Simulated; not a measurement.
Consider the formal exchange of groups at the Sb–Si bond: `CC[SiH2][SbH2]` + `BCl` → `Cl[BH][SbH2]` + `CC[SiH3]`.

Isolated molecules relaxed with PBE0-D4/def2-TZVP; ΔE leaves out vibrations. CBS: MP2 limit from def2 TZ/QZ plus the TZ coupled-cluster correction, frozen cores. This one scheme is used for every species. Functionals use def2-TZVPP. B3LYP here is the variant with VWN-RPA as its local correlation; programs differ in this. Elements past krypton have def2 core potentials. For Sb outer-core shells are correlated without core-valence functions, which leaves a few kJ/mol of doubt a bond. One conformer a species, not always the lowest.

`CC[SiH2][SbH2]`:

Z-matrix (Å, degrees):
```
C
C 1 1.525
H 1 1.093 2 111.5
H 1 1.093 2 111.5 3 120.2
H 1 1.094 2 111.5 3 -120.0
Si 2 1.881 1 113.8 3 -178.2
H 2 1.095 1 110.5 3 59.8
H 2 1.096 1 110.4 3 -57.3
Sb 6 2.579 2 110.2 1 -60.5
H 6 1.490 2 110.3 1 -178.6
H 6 1.490 2 110.1 1 62.1
H 9 1.708 6 90.9 2 171.2
H 9 1.709 6 91.8 2 79.7
```

`BCl`:

Z-matrix (Å, degrees):
```
B
Cl 1 1.733
H 1 1.190 2 118.1
H 1 1.190 2 118.1 3 180.0
```

`Cl[BH][SbH2]`:

Cartesian coordinates in Å:
```
Cl 2.134 0.362 0.849
B 0.534 0.754 0.297
Sb -1.116 -0.746 0.346
H 0.333 1.888 -0.011
H -1.720 -0.260 -1.172
H -0.165 -1.997 -0.310
```

`CC[SiH3]`:

```xyz
11

C    -0.880   -1.092   -0.224
C    -0.282    0.002    0.655
Si    1.019    1.033   -0.219
H    -1.634   -1.674    0.313
H    -0.113   -1.790   -0.571
H    -1.362   -0.672   -1.112
H     0.173   -0.433    1.551
H    -1.067    0.677    1.014
H     0.435    1.699   -1.416
H     2.144    0.169   -0.676
H     1.567    2.081    0.684
```

```tsv
level	ΔE (kcal/mol)
B3LYP-D4	7.3
ωB97X-V	6.7
r2SCAN	6.3
MP2/def2-TZVPP	6.9
```

(1) What does CCSD(T)/CBS give? (Best estimate.)

Largest T1 diagnostic among the species: 0.015.

## Answers

(1) The calculation gave: +7.0 kcal/mol. The listed levels differ from it by 0.3, -0.3, -0.7, -0.1 kcal/mol.

The D4 term adds +1.3 kcal/mol with B3LYP and +0.8 kcal/mol with PBE0; it sums over pairs of atoms, weighted by their polarisabilities, and B3LYP, whose exchange is more repulsive, gets the larger term.

CCSD(T)/CBS has its own doubt, a few kJ/mol and more with outer-core shells, so smaller differences from it don't rank the levels.

Wall times of runs on species here (4 to 13 atoms): PBE0-D4/def2-TZVPP single point (4 runs), 0.55 to 2.5 s each on 2 to 4 threads; B3LYP-D4/def2-TZVPP single point (4 runs), 0.7 to 4.9 s each on 2 to 4 threads; wB97X-V/def2-TZVPP single point (4 runs), 1.5 to 7 s each on 2 to 4 threads; PBE0-D4/def2-TZVP relaxation (4 runs), 3.1 to 33 s each on 2 to 4 threads; CCSD(T)/def2-TZVPP single point (4 runs), 1.1 s to 2.5 min each on 2 to 4 threads; PBE0-D4/def2-TZVP vibrational analysis (3 runs), 3.1 s to 1.7 min each on 2 threads. They ran on Arm Neoverse V2 or Intel Xeon Platinum 8581C (where recorded). Some hosts were shared with other jobs. The program was a development build.
